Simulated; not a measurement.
Values are calculated unless marked as measured or tabulated.
Effect of the nuclear size on the dubnium ion Db2+, [Rn] 5f14 6d2 7s1. Code: a radial shooting solver on a logarithmic mesh with Libxc functionals. Model: Dirac Kohn-Sham, relativistic LDA (MacDonald-Vosko exchange, VWN5 correlation), spin-unpolarised, spherical densities, finite nucleus; open shells are shared between the two j in proportion to 2j + 1; Fermi nuclear charge, rms radius 5.96 fm. The rms radius is varied about that value; shifts are against it.

| rms radius (fm) | total energy shift (eV) | density at nucleus (e/bohr^3) | 1s1/2 shift (meV) | 2s1/2 shift (meV) | 6s1/2 shift (meV) | 6p1/2 shift (meV) | 7s1/2 shift (meV) | 6d5/2 shift (meV) | 7p1/2 (empty) shift (meV) |
|---|---|---|---|---|---|---|---|---|---|
| 5.2447 | -292 | 2.032e+07 | -107000 | -20900 | -83.9 | -6.03 | -10.7 | 2.77 | 0.128 |
| 5.6261 | -137 | 1.923e+07 | -50400 | -9830 | -39.4 | -2.84 | -5.01 | 1.30 | 0.059 |
| 5.9599 | 0 | 1.839e+07 | 0.000 | 0.000 | 0.000 | 0.000 | 0.000 | 0.000 | 0.000 |
| 6.1983 | 99.2 | 1.783e+07 | 36400 | 7090 | 28.5 | 2.06 | 3.61 | -0.941 | -0.042 |
| 6.7585 | 336 | 1.666e+07 | 123000 | 24000 | 96.2 | 7.00 | 12.2 | -3.18 | -0.138 |

Slopes of the eigenvalues against <r^2> in GHz/fm^2, as finite differences over the two radii next to the reference (eigenvalue slopes, not the field-shift constants of lines): 1s1/2 3100000, 2s1/2 605000, 6s1/2 2430, 6p1/2 175, 7s1/2 308, 6d5/2 -80.2, 7p1/2 (empty) -3.62.

Timing: 5 timed runs behind this needed 0.24 s of wall time each, on one thread (processor not recorded).
